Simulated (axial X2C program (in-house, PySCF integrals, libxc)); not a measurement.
How the levels of PaH⁺ (f2 s1 d(πδ)0 orbitals) move with the bond length

Computed with an axial X2C code built on PySCF integrals: two-component X2C with atomic mean-field Coulomb and Gaunt terms, basis Pa dyall-v3z, H dyall-v3z (cores contracted in-house). Orbitals come from Hartree–Fock averaged over the configuration Pa f2 s1 d(πδ)0; CI then distributes these electrons over the f, s, d(πδ) shells of Pa.

At R = 2.022 Å:

```
   Ω  energy (cm⁻¹)    g∥              configuration
 7/2              0  4.54  77% f2 s1 + 12% f2 d(πδ)1
 5/2            598  2.97   88% f2 s1 + 8% f2 d(πδ)1
 3/2            951  1.81   93% f2 s1 + 6% f2 d(πδ)1
 1/2           1135  0.59                  94% f2 s1
 9/2           1264  7.59  47% f2 s1 + 38% f2 d(πδ)1
 9/2           1430  7.55  48% f2 d(πδ)1 + 42% f2 s1
 7/2           1458  6.77  79% f2 s1 + 18% f2 d(πδ)1
 5/2           1531  4.96  73% f2 s1 + 20% f2 d(πδ)1
 3/2           1832  2.88  79% f2 s1 + 16% f2 d(πδ)1
 1/2           2063  0.95  86% f2 s1 + 12% f2 d(πδ)1
11/2           3031  8.98      91% f2 d(πδ)1 + 7% f3
 7/2           3209  5.50  62% f2 d(πδ)1 + 27% f2 s1
 5/2           3746  3.94  51% f2 d(πδ)1 + 36% f2 s1
 3/2           4023  1.88  48% f2 s1 + 38% f2 d(πδ)1
```

g∥ is the magnitude of 2⟨Lz + ge Sz⟩ for the +Ω component. The lowest 14 levels at most are listed.

At R = 1.951 Å:

```csv
Ω,energy (cm⁻¹),g∥,configuration
7/2,0,4.48,79% f2 s1 + 9% f2 d(πδ)1
5/2,699,3.00,90% f2 s1 + 7% f2 d(πδ)1
3/2,1041,1.78,93% f2 s1 + 5% f2 d(πδ)1
1/2,1244,0.59,94% f2 s1
9/2,1340,8.32,80% f2 s1 + 11% f2 d(πδ)1
7/2,1539,6.80,82% f2 s1 + 14% f2 d(πδ)1
5/2,1654,4.96,76% f2 s1 + 16% f2 d(πδ)1
9/2,1660,6.74,68% f2 d(πδ)1 + 18% f3
3/2,1959,2.97,81% f2 s1 + 13% f2 d(πδ)1
1/2,2174,0.99,87% f2 s1 + 10% f2 d(πδ)1
7/2,3492,5.60,59% f2 d(πδ)1 + 24% f2 s1
11/2,3516,9.14,81% f2 d(πδ)1 + 16% f3
5/2,3927,4.04,45% f2 d(πδ)1 + 37% f2 s1
3/2,4146,1.65,53% f2 s1 + 29% f2 d(πδ)1
```

The lowest level lies 205 cm⁻¹ above the lowest at the first distance.

How does the gap from the lowest to the fifth level change between the two distances?

From 1264 to 1340 cm⁻¹, a factor of 1.06.

Dynamic correlation is missing, so gaps between terms are too wide and other configurations may lie lower; the lowest level listed is that of this model, not necessarily the ground state. At most 4 roots were kept for each Ω > 0 (twice that for Ω = 0) within 2.2 eV of the lowest, so higher up levels can be missing between those listed; levels with Ω > 0 are doubly degenerate and listed once, Ω = 0 levels singly. States that fill the shells left empty in the average are placed too high.

Time and hardware: of two timed runs behind this (inputs of 2 atoms), the shorter took 2.1 s of wall time and the longer 2.2 s, on one thread of Arm Neoverse V2. The hosts were shared with other jobs, which can slow a run.
